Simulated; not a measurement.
`C[Se]B(F)F` + NH₃ → `NB(F)F` + `C[SeH]` at 400 K and 1 bar (ligand exchange at a B–Se bond).

Computed with an electronic-structure code on PBE0-D4/def2-TZVP structures; ΔE is electronic, products minus reactants. CCSD(T)/CBS adds triple-zeta CCSD(T) − MP2 to the extrapolated MP2 energy (def2 sets, frozen cores). This one scheme is used for every species. For Se outer-core shells are correlated without core-valence functions, which leaves a few kJ/mol of doubt a bond. Scalar relativity is left out up to krypton. One conformer a species, not always the lowest.

| species | CCSD(T)/CBS energy (Eh) | H − E (kJ/mol) | S (J/(mol·K)) |
| --- | --- | --- | --- |
| `C[Se]B(F)F` | -2665.08866 | 154.8 | 374.6 |
| NH₃ | -56.50880 | 104.2 | 203.1 |
| `NB(F)F` | -280.46129 | 117.6 | 292.4 |
| `C[SeH]` | -2441.15625 | 135.4 | 284.5 |

H − E and S are ideal-gas, rigid-rotor, harmonic terms from PBE0-D4/def2-TZVP, for one conformer and one mirror image of each species. 1 Eh = 2625.50 kJ/mol, R = 8.31446 J/(mol·K).

Problem. By hand: ΔE, ΔH, ΔS and ΔG.

Solution. ΔE = (-280.46129) + (-2441.15625) − (-2665.08866) − (-56.50880) = -0.02008 Eh = -52.7 kJ/mol. Δ(H − E) = 117.6 + 135.4 − 154.8 − 104.2 = -6.0, so ΔH = -58.7 kJ/mol. ΔS = 292.4 + 284.5 − 374.6 − 203.1 = -0.8 J/(mol·K). ΔG = -58.7 − 400 × (-0.8)/1000 = -58.4 kJ/mol.

Problem. By hand: the equilibrium constant, and the temperature at which ΔG would vanish if ΔH and ΔS stayed fixed.

Solution. log₁₀ K = −ΔG/(RT ln 10) = 7.6. ΔG = 0 at ΔH/ΔS = 73375 K, far beyond where these terms or the molecules hold.

The number of gas molecules stays the same, so ΔS is small and ΔH decides. A doubt of 5 kJ/mol in ΔE shifts log₁₀ K by 0.7 here. Other conformers and mirror images would add mixing entropy, several J/(mol·K) or more a flexible species. These are equilibria of isolated gas molecules and say nothing of rates. Largest T1 diagnostic: 0.011 (customary marks: 0.02 for closed shells, 0.045 for open ones).

Wall times of runs on species here (4 to 8 atoms): PBE0-D4/def2-TZVP relaxation (4 runs), 2.4 to 24 s each; PBE0-D4/def2-TZVP vibrational analysis (4 runs), 7.5 s to 1.8 min each. They ran on 2 to 4 threads of AMD EPYC 7R13 or Arm Neoverse V1 (where recorded). Some hosts were shared, and the program was a development build.
